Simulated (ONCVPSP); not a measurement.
# Pseudopotential generation for Sc: ONCV, LDA (Perdew-Wang 92), scalar-relativistic.

ONCVPSP 4.0.1 was run on this input:

```
# ATOM AND REFERENCE CONFIGURATION
# atsym  z   nc   nv     iexc    psfile
  Sc 21.00    3    2  -001012      upf
#
#   n    l    f
    1    0    2.00
    2    0    2.00
    2    1    6.00
    3    0    2.00
    3    1    6.00
#
# PSEUDOPOTENTIAL AND OPTIMIZATION
# lmax
    2
#
#   l,   rc,      ep,       ncon, nbas, qcut
    0    1.50    0.00    3    8    6.50
    1    1.50    0.00    3    6    9.10
    2    1.50    0.40    3    8    5.50
#
# LOCAL POTENTIAL
# lloc, lpopt,  rc(5),   dvloc0
    4    5    1.20    0.00
#
# VANDERBILT-KLEINMAN-BYLANDER PROJECTORs
# l, nproj, debl
    0    3    3.70
    1    2    1.90
    2    2    3.80
#
# MODEL CORE CHARGE
# icmod, fcfact, rcfact
    3    1.75    1.20
#
# LOG DERIVATIVE ANALYSIS
# epsh1, epsh2, depsh
   -5.00    5.00    0.04
#
# OUTPUT GRID
# rlmax, drl
    6.00    0.01
#
# TEST CONFIGURATIONS
# ncnf
    4
# nvcnf
#   n    l    f
    4
    3    0    2.00
    3    1    6.00
    3    2    1.00
    4    0    2.00
#
    4
    3    0    2.00
    3    1    6.00
    3    2    1.00
    4    0    1.00
#
    3
    3    0    2.00
    3    1    6.00
    3    2    1.00
#
    4
    3    0    2.00
    3    1    6.00
    3    2    1.00
    4    1    1.00
#
```

Command:

```bash
oncvpsp.x < Sc.dat > Sc.out
```

Resulting log (shortened: citation, most of the input echo, consistency checks and plot data are left out):

```
ONCVPSP  (Optimized Norm-Conservinng Vanderbilt PSeudopotential)
scalar-relativistic version 4.0.1

#   n    l    f        energy (Ha)
    1    0    2.00    -1.6235177E+02
    2    0    2.00    -1.8605532E+01
    2    1    6.00    -1.5482139E+01
    3    0    2.00    -3.1677761E+00
    3    1    6.00    -2.3753632E+00

Reference configufation results
  iterations    22
  all-electron total energy (Ha)   -7.60662096D+02

Begin loop to  construct optimized pseudo wave functions
and semi-local pseudopoentials for all angular momenta

   Wellstate for l =  0  n =  6
     eigenvalue =   0.5322
     asymptotic potential =   1.0322
     half-point radius =  4.7109

   Wellstate for l =  0  n =  7
     eigenvalue =   4.2322
     asymptotic potential =   4.7322
     half-point radius =  3.1297

Calculating optimized projector #   1

 for l=   0

    Fraction of norm inside rc  0.873108
    Optimizing pswf for qcut=   6.51 a_B^-1,  ecut=  21.18 Ha
    Residual kinetic energy error=  4.77D-05 Ha

    Energy error per electron        Cutoff
         Ha          eV             Ha
         0.01000     0.27211       10.96
         0.00100     0.02721       16.07
         0.00010     0.00272       19.91
         0.00001     0.00027       82.43

Calculating optimized projector #   2

 for l=   0

    Fraction of norm inside rc  0.030321
    Optimizing pswf for qcut=   6.51 a_B^-1,  ecut=  21.18 Ha
    Residual kinetic energy error=  5.21D-05 Ha

    Energy error per electron        Cutoff
         Ha          eV             Ha
         0.01000     0.27211        5.49
         0.00100     0.02721       15.29
         0.00010     0.00272       19.91
         0.00001     0.00027       48.53

Calculating optimized projector #   3

 for l=   0

    Fraction of norm inside rc  0.038423
    Optimizing pswf for qcut=   6.51 a_B^-1,  ecut=  21.18 Ha
    Residual kinetic energy error=  4.18D-04 Ha

    Energy error per electron        Cutoff
         Ha          eV             Ha
         0.01000     0.27211       14.04
         0.00100     0.02721       19.29
         0.00010     0.00272       32.02
         0.00001     0.00027       63.94

WARNING wellstate: negative energy specified for n= 4 l=  1
WARNING scattering state with energy  0.25000000
WARNING will be used for the first projector

   Wellstate for l =  1  n =  5
     eigenvalue =   0.2500
     asymptotic potential =   0.7500
     half-point radius =  3.2618

Calculating optimized projector #   1

 for l=   1

    Fraction of norm inside rc  0.815515
    Optimizing pswf for qcut=   9.10 a_B^-1,  ecut=  41.36 Ha
    Residual kinetic energy error=  2.24D-07 Ha

    Energy error per electron        Cutoff
         Ha          eV             Ha
         0.01000     0.27211       13.29
         0.00100     0.02721       17.36
         0.00010     0.00272       20.69
         0.00001     0.00027       23.86

Calculating optimized projector #   2

 for l=   1

    Fraction of norm inside rc  0.037040
    Optimizing pswf for qcut=   9.10 a_B^-1,  ecut=  41.36 Ha
    Residual kinetic energy error=  7.05D-08 Ha

    Energy error per electron        Cutoff
         Ha          eV             Ha
         0.01000     0.27211       10.67
         0.00100     0.02721       15.20
         0.00010     0.00272       18.85
         0.00001     0.00027       22.85

WARNING wellstate: localized bound state found for n= 3 l= 2
WARNING this state with energy -1.19566512
WARNING will be used for the first projector

   Wellstate for l =  2  n =  6
     eigenvalue =   2.6043
     asymptotic potential =   3.1043
     half-point radius =  3.2257

Calculating optimized projector #   1

 for l=   2

    Fraction of norm inside rc  0.658229
    Optimizing pswf for qcut=   5.51 a_B^-1,  ecut=  15.16 Ha
    Residual kinetic energy error=  5.69D-02 Ha

    Energy error per electron        Cutoff
         Ha          eV             Ha
         0.01000     0.27211       52.47
         0.00100     0.02721      136.79

Calculating optimized projector #   2

 for l=   2

    Fraction of norm inside rc  0.053404
    Optimizing pswf for qcut=   5.51 a_B^-1,  ecut=  15.16 Ha
    Residual kinetic energy error=  1.14D-01 Ha

    Energy error per electron        Cutoff
         Ha          eV             Ha
         0.01000     0.27211       27.33
         0.00100     0.02721      125.63
         0.00010     0.00272      176.58

Construct Vanderbilt / Kleinmman-Bylander projectors

B matrix Hermiticity error, ll=   0
   1   2    2.0679E-04
   1   3   -3.5842E-04
   2   3    7.5365E-05

  Orthonormal projector coefficients  1.2053E+01  3.9180E+00  9.5249E-01

B matrix Hermiticity error, ll=   1
   1   2   -1.5436E-04

  Orthonormal projector coefficients  3.1411E+00  4.9508E-01

B matrix Hermiticity error, ll=   2
   1   2    1.3143E-04

  Orthonormal projector coefficients -1.0750E+01 -3.9335E+00

Model core correction analysis
  based on d2Exc/dn_idn_j

d2excae - all-electron derivatives

   -4.150154D-02   -3.887197D-02
   -3.887222D-02   -3.744457D-02

d2excps - pseudofunction derivatives with no core correction

   -4.790692D-02   -4.319270D-02
   -4.319325D-02   -4.167319D-02

rms 2nd derivative error    4.905358E-03

rmatch, rhocmatch    0.5748   12.8233

Teter function model core charge with specified parameters

d2excps - pseudofunction derivatives with core correction

   -4.440176D-02   -4.151456D-02
   -4.151466D-02   -4.065982D-02

rms 2nd derivative error    2.859845E-03

Pseudoatom total energy  -45.114221

Diagnostic tests using Vanderbilt-Kleinman-Bylander pseudopotentials
  1 or more projectors used as specified by nproj input data

   l    rcore       rmatch      e in        delta e   norm test  slope test

   0   1.5059796   1.5517044  -3.1677761   0.0000506   1.0001500   1.0001773
   0   1.5059796   1.5517044   0.5322239   0.0001630   1.0002359   1.0002359
   0   1.5059796   1.5517044   4.2322239   0.0002262   1.0003956   1.0003956

   1   1.5059796   1.5517044  -2.3753632  -0.0000068   1.0000866   1.0001030
   1   1.5059796   1.5517044   0.2500000   0.0000434   1.0002272   1.0002272

   2   1.5059796   1.5517044  -1.1956651  -0.0006522   0.9998376   0.9983511
   2   1.5059796   1.5517044   2.6043349  -0.0014213   1.0005756   1.0005756

 Testing for bound ghosts
   n   l    E NL Schr. Eq   E Basis Diag.   E Cutoff

   1   0       -3.167725       -3.167772    154.16

   2   1       -2.375370       -2.375324     68.36

   3   2       -1.196317       -1.193360    151.77

 Testing for highly-localized positive-energy ghosts
       l    <radius>/rc     E Basis Diag.   E Cutoff

Test configuration 0

   n   l     f        eae           eps        diff
   1   0  2.0000 -162.35177494
   2   0  2.0000  -18.60553243
   2   1  6.0000  -15.48213895
   3   0  2.0000   -3.16777609   -3.16772549    5.06D-05
   3   1  6.0000   -2.37536319   -2.37537000   -6.81D-06

    Total energies and differences
      AE_ref= -7.60662096D+02  AE_tst= -7.60662096D+02  dif=  0.00D+00
      PS_ref= -4.51142207D+01  PS_tst= -4.51142207D+01  dif= -1.42D-14
      PSP excitation error=  1.42D-14

Test configuration 1

psatom: WARNING lschvkbb convergence error n,l,iter=   3   2  52
ea(ii),et,emin,emax -1.553925E-01 -1.398533E-01 -1.398533E-01 -1.398533E-01
run_config: WARNING for fully non-local PS atom, stg. 2
 WARNING no output for configuration 2

Test configuration 2

   n   l     f        eae           eps        diff
   1   0  2.0000 -161.41578363
   2   0  2.0000  -17.64127451
   2   1  6.0000  -14.52052580
   3   0  2.0000   -2.27092329   -2.27442484   -3.50D-03
   3   1  6.0000   -1.49345287   -1.49680564   -3.35D-03
   3   2  1.0000   -0.37591945   -0.38145815   -5.54D-03
   4   0  1.0000   -0.36577374   -0.36534983    4.24D-04

    Total energies and differences
      AE_ref= -7.60662096D+02  AE_tst= -7.62060358D+02  dif= -1.40D+00
      PS_ref= -4.51142207D+01  PS_tst= -4.65170144D+01  dif= -1.40D+00
      PSP excitation error=  4.53D-03

Test configuration 3

   n   l     f        eae           eps        diff
   1   0  2.0000 -161.73174929
   2   0  2.0000  -17.95148960
   2   1  6.0000  -14.83122311
   3   0  2.0000   -2.57845224   -2.58369622   -5.24D-03
   3   1  6.0000   -1.79966014   -1.80425502   -4.59D-03
   3   2  1.0000   -0.66621922   -0.67302992   -6.81D-03

    Total energies and differences
      AE_ref= -7.60662096D+02  AE_tst= -7.61584264D+02  dif= -9.22D-01
      PS_ref= -4.51142207D+01  PS_tst= -4.60413526D+01  dif= -9.27D-01
      PSP excitation error=  4.96D-03

Test configuration 4

   n   l     f        eae           eps        diff
   1   0  2.0000 -161.46006259
   2   0  2.0000  -17.68491691
   2   1  6.0000  -14.56406062
   3   0  2.0000   -2.31475237   -2.31895101   -4.20D-03
   3   1  6.0000   -1.53673031   -1.54055625   -3.83D-03
   3   2  1.0000   -0.41413048   -0.42005404   -5.92D-03
   4   1  1.0000   -0.25910615   -0.25896144    1.45D-04

    Total energies and differences
      AE_ref= -7.60662096D+02  AE_tst= -7.61931696D+02  dif= -1.27D+00
      PS_ref= -4.51142207D+01  PS_tst= -4.63886024D+01  dif= -1.27D+00
      PSP excitation error=  4.78D-03
```

The run took about 5 s on one core of a shared server CPU.
